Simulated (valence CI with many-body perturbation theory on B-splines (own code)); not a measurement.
**Valence orbitals of Md LX**

Computed by configuration interaction combined with many-body perturbation theory (CI+MBPT): six valence electrons over a frozen Dirac-Fock core [Kr], a basis of 7 s, 7 p, 8 d, 6 f, 4 g, 1 h functions for each j, with the one-electron correlation potential Σ1, the two-electron term Σ2, the three-electron term Σ3, Breit, model QED; selected CI, second order for the rest, scaled by the run's own slope (own B-spline code, finite nucleus).

No measured spectrum was set against this ion. As an estimate, large intervals hold to a few tenths of a per cent, small ones and those within an open d or f shell to about a per cent. Among the levels kept, up to 680 cm⁻¹ of a level comes from second order outside the variational space, and about a tenth of that is noise between levels of different J, which matters for small intervals. The list stops below the first excitations out of the core. Only levels of the ground parity were solved; by the run's estimate the other parity begins above the list, which can be wrong where configurations are misplaced.

These are the spectroscopic orbitals of the CI (the correlating ones are not listed), shaped by the core and the other valence electrons. h is the expectation value of the core's Dirac-Fock operator, without the valence repulsion; Σ1 is computed up to l = 3 at one energy for each symmetry, that of its lowest orbital but kept below the first core excitation, so for empty shells it is not the orbital's own correlation shift; Breit and QED include the response of the core, and the two lowest orbitals of each symmetry also the frequency dependence of Breit exchange, which makes a step in that column.

| Orbital | h (hartree) | Σ1 (cm⁻¹) | Breit (cm⁻¹) | QED (cm⁻¹) | ⟨r⟩ (bohr) |
| --- | --- | --- | --- | --- | --- |
| 5s1/2 | -114.04 | -13087 | 20709 | 15239 | 0.4461 |
| 6s1/2 | -74.88 | -5288 | 11004 | 8285 | 0.6796 |
| 7s1/2 | -52.963 | -2780 | 6396 | 4937 | 0.9646 |
| 5p1/2 | -110.68 | -13682 | 31438 | 2410 | 0.4459 |
| 6p1/2 | -73.044 | -5694 | 17109 | 1339 | 0.6831 |
| 7p1/2 | -51.851 | -3036 | 9944 | 807 | 0.9719 |
| 5p3/2 | -102.27 | -10417 | 14932 | 2891 | 0.4858 |
| 6p3/2 | -68.505 | -4629 | 8418 | 1648 | 0.7303 |
| 7p3/2 | -49.119 | -2541 | 5888 | 1008 | 1.028 |
| 4d3/2 | -160.65 | -25865 | 32228 | -2075 | 0.2691 |
| 5d3/2 | -97.366 | -12648 | 14424 | -725 | 0.4760 |
| 6d3/2 | -65.791 | -5882 | 7860 | -372 | 0.7312 |
| 4d5/2 | -157 | -23951 | 20357 | -400 | 0.2769 |
| 5d5/2 | -95.682 | -12266 | 9318 | 0.0 | 0.4854 |
| 6d5/2 | -64.861 | -5655 | 5148 | 19.2 | 0.7426 |
| 4f5/2 | -145.52 | -50497 | 12528 | -2321 | 0.2484 |
| 5f5/2 | -90.612 | -12359 | 5555 | -884 | 0.4668 |
| 4f7/2 | -144.38 | -41147 | 5003 | -1535 | 0.2518 |
| 5f7/2 | -90.066 | -11554 | 2339 | -534 | 0.4704 |
| 5g7/2 | -86.216 |  | 255 | -438 | 0.4310 |
| 5g9/2 | -85.997 |  | -640 | -282 | 0.4330 |

Among the shells of the start configuration 4d6, Σ1 is largest in size for 4d3/2, where it is 0.073 % of h.

Lowest root of each symmetry, sizes in configuration state functions:

```
J  Parity  Roots  Reference  Variational  Second order  Change by selected CI (cm⁻¹)  Change by second order (cm⁻¹)
0    even      4         76        24405        382995                        -18015                            -32
1    even      4        168        33163       1259821                        -15216                           -102
2    even      8        273        33073       1952724                        -15756                           -462
3    even      6        300        31139       2513715                        -14394                           -430
4    even      7        321        32251       2535122                        -14778                           -585
5    even      2        272        29854       1895151                        -15389                           -385
6    even      2        232        30382       1655550                        -15350                           -221
```

Timing: the calculation behind this took 18 min of wall time on one thread of Intel Xeon at 2.3 GHz. The host was shared with other jobs, which can slow a run.
